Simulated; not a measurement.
`C[O+](C)[B-](Cl)(Cl)Cl`, relaxed with RKS PBE0-D4/def2-TZVP in the Gaussian-basis code of the program from a PBE-D4/def2-SVP geometry. The force threshold is 0.005 eV/Å; the program also tests the step.

Charge 0, multiplicity 1.

Start:

```xyz
13

C    -0.034   -0.304   -1.420
O     0.327    0.197   -0.105
C    -0.481    1.340    0.280
B     0.574   -0.959    1.080
Cl    1.788   -2.113    0.363
Cl   -1.088   -1.686    1.351
Cl    1.229   -0.033    2.506
H     0.091    0.525   -2.141
H     0.663   -1.129   -1.642
H    -1.080   -0.672   -1.403
H    -0.088    1.689    1.249
H    -1.540    1.029    0.380
H    -0.360    2.115   -0.499
```

**Question.** How much energy does the relaxation release, and in how many steps? (Estimate.)

**Answer.** Computed: 1.30 kcal/mol, in 6 steps, 1 of them rejected.

**Question.** Which bonds change most? (Estimate.)

**Answer.** The program gave: O2–B4 from 1.673 to 1.619 Å; C1–H9 from 1.102 to 1.084 Å; C3–H11 from 1.102 to 1.084 Å; C1–H10 from 1.109 to 1.091 Å.

**Question.** Give the relaxed structure. (Estimate.)

**Answer.** The program gave:
```xyz
13

C    -0.037   -0.302   -1.401
O     0.332    0.186   -0.093
C    -0.475    1.325    0.276
B     0.567   -0.933    1.053
Cl    1.776   -2.095    0.364
Cl   -1.073   -1.679    1.345
Cl    1.217   -0.036    2.489
H     0.083    0.526   -2.098
H     0.642   -1.112   -1.643
H    -1.068   -0.655   -1.376
H    -0.107    1.680    1.232
H    -1.518    1.017    0.353
H    -0.340    2.079   -0.498
```

Wall-clock times of runs on this molecule (13 atoms): PBE0-D4/def2-SVP single point, 2.1 s; PBE0-D4/def2-TZVP relaxation, 58 s; PBE0-D4/def2-TZVP vibrational analysis, 7.4 min. They ran on 4 threads of Arm Neoverse V2. The hosts were shared, and the program was a development build.
